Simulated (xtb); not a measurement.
C3H8N, charge -1, triplet, geometry from GFN2-xTB of the parent state (a state made from the parent by changing its charge; the spin is typed, not shown lowest); GFN1-xTB run with xtb.

xtb was given this input:
```
$ xtb mol.xyz --gfn 1 --chrg -1 --uhf 2 --json

# file mol.xyz
12

C      1.49656741     0.65737839     0.26214339
C      0.61023870    -0.58556102    -0.14877803
N     -0.64451027    -0.33232334    -0.69933552
C     -1.56765804     0.11016629     0.25612511
H      2.47787477     0.33959741     0.62663103
H      1.62968732     1.30947445    -0.59978361
H      0.99771043     1.22067626     1.04843187
H      1.20936784    -1.15145308    -0.88689697
H      0.58127136    -1.22689797     0.80281889
H     -1.41794612     1.16460312     0.67191495
H     -1.62321626    -0.53509755     1.19684204
H     -2.57806597     0.11345894    -0.18155247
```

It wrote (shortened):

```
   ID    Z sym.   atoms
    1    6 C      1, 2, 4
    2    7 N      3
    3    1 H      5-12

           -------------------------------------------------
          |                Calculation Setup                |
           -------------------------------------------------

           -------------------------------------------------
          |                 G F N 1 - x T B                 |
           -------------------------------------------------

          ...................................................
          :                      SETUP                      :
          :.................................................:
          :  # basis functions                  32          :
          :  # atomic orbitals                  32          :
          :  # shells                           24          :
          :  # electrons                        26          :
          :  # halogen bonds                     0          :
          :  max. iterations                   250          :
          :  Hamiltonian                  GFN1-xTB          :
          :  restarted?                      false          :
          :  GBSA solvation                  false          :
          :  PC potential                    false          :
          :  electronic temp.          300.0000000     K    :
          :  accuracy                    1.0000000          :
          :  -> integral cutoff          0.2500000E+02      :
          :  -> integral neglect         0.1000000E-07      :
          :  -> SCF convergence          0.1000000E-05 Eh   :
          :  -> wf. convergence          0.2000000E-04 e    :
          :  Broyden damping             0.4000000          :
          :  net charge                         -1          :
          :  unpaired electrons                  2          :
          ...................................................

 iter      E             dE          RMSdq      gap      omega  full diag
   1    -13.8744783 -0.138745E+02  0.710E+00    0.10       0.0  T
   2    -13.9052989 -0.308205E-01  0.447E+00    0.34       1.0  T
   3    -13.8297772  0.755216E-01  0.223E+00    1.37       1.0  T
   4    -13.9008005 -0.710233E-01  0.118E+00    0.37       1.0  T
   5    -13.8976712  0.312933E-02  0.965E-01    0.39       1.0  T
   6    -13.9200170 -0.223458E-01  0.786E-01    0.08       1.0  T
   7    -13.9353171 -0.153000E-01  0.403E-01    0.13       1.0  T
   8    -13.9377021 -0.238508E-02  0.354E-01    0.14       1.0  T
   9    -13.9408710 -0.316886E-02  0.217E-01    0.12       1.0  T
  10    -13.9403499  0.521055E-03  0.196E-01    0.11       1.0  T
  11    -13.9415224 -0.117243E-02  0.106E-01    0.10       1.0  T
  12    -13.9419400 -0.417600E-03  0.523E-02    0.10       1.0  T
  13    -13.9419670 -0.270431E-04  0.459E-02    0.10       1.0  T
  14    -13.9420496 -0.826099E-04  0.198E-02    0.11       1.5  T
  15    -13.9420527 -0.310053E-05  0.178E-02    0.11       1.6  T
  16    -13.9420669 -0.141230E-04  0.313E-03    0.10       9.2  T
  17    -13.9420672 -0.323994E-06  0.130E-03    0.10      22.3  T
  18    -13.9420673 -0.786216E-07  0.105E-04    0.10     275.1  T
  19    -13.9420673 -0.310662E-09  0.545E-05    0.10     530.1  T

   *** convergence criteria satisfied after 19 iterations ***

 transition dipole moment (au) for excitation:          13          14
     X       Y       Z
  -0.1439  -0.0604  -0.0622  total (au/Debye):    0.168   0.427
 dE (eV)             :    6.479
 oscillator strength :  0.63356E-02

         :::::::::::::::::::::::::::::::::::::::::::::::::::::
         ::                     SUMMARY                     ::
         :::::::::::::::::::::::::::::::::::::::::::::::::::::
         :: total energy             -13.793490959806 Eh    ::
         :: gradient norm              0.073331674594 Eh/a0 ::
         :: HOMO-LUMO gap              0.104864602096 eV    ::
         ::.................................................::
         :: SCC energy               -13.942067254232 Eh    ::
         :: -> electrostatic           0.115885071770 Eh    ::
         :: repulsion energy           0.151821834794 Eh    ::
         :: dispersion energy         -0.003245540368 Eh    ::
         :: halogen bond corr.         0.000000000000 Eh    ::
         :: add. restraining           0.000000000000 Eh    ::
         :: total charge              -1.000000000000 e     ::
         :::::::::::::::::::::::::::::::::::::::::::::::::::::

           -------------------------------------------------
          |                Property Printout                |
           -------------------------------------------------

    * Orbital Energies and Occupations

         #    Occupation            Energy/Eh            Energy/eV
      -------------------------------------------------------------
         1        2.0000           -0.5297150             -14.4143
         2        2.0000           -0.4318905             -11.7523
         3        2.0000           -0.4102714             -11.1641
         4        2.0000           -0.3866013             -10.5200
         5        2.0000           -0.3458075              -9.4099
         6        2.0000           -0.3358152              -9.1380
         7        2.0000           -0.3166062              -8.6153
         8        2.0000           -0.2979293              -8.1071
         9        2.0000           -0.2947183              -8.0197
        10        2.0000           -0.2773470              -7.5470
        11        2.0000           -0.2618449              -7.1252
        12        2.0000           -0.2103144              -5.7229
        13        1.0000           -0.1566839              -4.2636
        14        0.8834            0.0814033               2.2151 (HOMO)
        15        0.1159            0.0852570               2.3200 (LUMO)
        16        0.0007            0.0902481               2.4558
        17                          0.1256038               3.4179
        18                          0.1397109               3.8017
        19                          0.1490995               4.0572
        20                          0.1605919               4.3699
        21                          0.1775818               4.8322
        22                          0.2639493               7.1824
        23                          0.3392242               9.2308
        24                          0.3902267              10.6186
        25                          0.3952466              10.7552
       ...                                ...                  ...
        32                          0.6618270              18.0092
      -------------------------------------------------------------
                  HL-Gap            0.0038537 Eh            0.1049 eV
             Fermi-level           -0.0500861 Eh           -1.3629 eV

  Mulliken/CM5 charges         n(s)   n(p)   n(d)
     1C    -0.04217 -0.18890   1.038  3.005  0.000
     2C     0.13423  0.10145   1.000  2.866  0.000
     3N    -0.37960 -0.57918   1.610  3.770  0.000
     4C     0.11402  0.04604   1.008  2.878  0.000
     5H    -0.11002 -0.05936   1.110  0.000  0.000
     6H    -0.09568 -0.04243   1.096  0.000  0.000
     7H    -0.11665 -0.06318   1.117  0.000  0.000
     8H    -0.10122 -0.03723   1.101  0.000  0.000
     9H    -0.03928  0.01799   1.039  0.000  0.000
    10H    -0.12407 -0.07072   1.124  0.000  0.000
    11H    -0.10135 -0.04698   1.101  0.000  0.000
    12H    -0.13821 -0.07750   1.138  0.000  0.000

Wiberg/Mayer (AO) data.
largest (>0.10) Wiberg bond orders for each atom

 ---------------------------------------------------------------------------
     #   Z sym  total        # sym  WBO       # sym  WBO       # sym  WBO
 ---------------------------------------------------------------------------
     1   6 C    3.962 --     6 H    0.978     5 H    0.974     7 H    0.966
                             2 C    0.921
     2   6 C    3.973 --     3 N    1.095     8 H    0.972     9 H    0.941
                             1 C    0.921
     3   7 N    2.433 --     2 C    1.095     4 C    1.090
     4   6 C    3.950 --     3 N    1.090    12 H    0.971    11 H    0.930
                            10 H    0.888
     5   1 H    1.102 --     1 C    0.974
     6   1 H    1.135 --     1 C    0.978
     7   1 H    1.199 --     1 C    0.966
     8   1 H    1.149 --     2 C    0.972
     9   1 H    1.045 --     2 C    0.941
    10   1 H    1.211 --     4 C    0.888
    11   1 H    1.139 --     4 C    0.930
    12   1 H    1.185 --     4 C    0.971
 ---------------------------------------------------------------------------

Topologies differ in total number of bonds
Writing topology from bond orders to xtbtopo.mol

 dipole moment from electron density (au)
     X       Y       Z
   0.2998  -0.5375   0.3074  total (Debye):    1.749

           -------------------------------------------------
          | TOTAL ENERGY              -13.793490959806 Eh   |
          | GRADIENT NORM               0.073331674594 Eh/α |
          | HOMO-LUMO GAP               0.104864602096 eV   |
           -------------------------------------------------

normal termination of xtb
```
